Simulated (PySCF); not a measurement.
The same groups moved round the core (thieno[3,2-b]thiophene methoxy+silyl). All species are isolated molecules in the gas phase. One relaxed conformer stands for each flexible species; it need not be the lowest. Strings in code marks are SMILES.

The four lowest singlet excitations (Tamm–Dancoff). Level of theory: B3LYP-D3(BJ)/def2-TZVP // PBE0-D3(BJ)/def2-SVP in PySCF. B3LYP has the VWN-RPA correlation part, as in Gaussian. Excitations are Tamm–Dancoff values on a coarser integration grid. The basis has no diffuse functions, so Rydberg states are missing or too high.

| state | energy (eV) | wavelength (nm) | oscillator strength |
|---|---|---|---|
| S1 | 4.31 | 288 | 0.257 |
| S2 | 4.75 | 261 | 0.000 |
| S3 | 5.04 | 246 | 0.224 |
| S4 | 5.07 | 244 | 0.000 |

Which member gives these states?
A) `COc1csc2c([SiH3])csc12` (C–O–C–C torsion 0°)
B) `COc1csc2cc([SiH3])sc12` (C–O–C–C torsion 0°)
C) `COc1c([SiH3])sc2ccsc12` (C–O–C–C torsion 177°)
D) `COc1cc2sc([SiH3])cc2s1` (C–O–C–S torsion 0°)

C, `COc1c([SiH3])sc2ccsc12` (C–O–C–C torsion 177°)
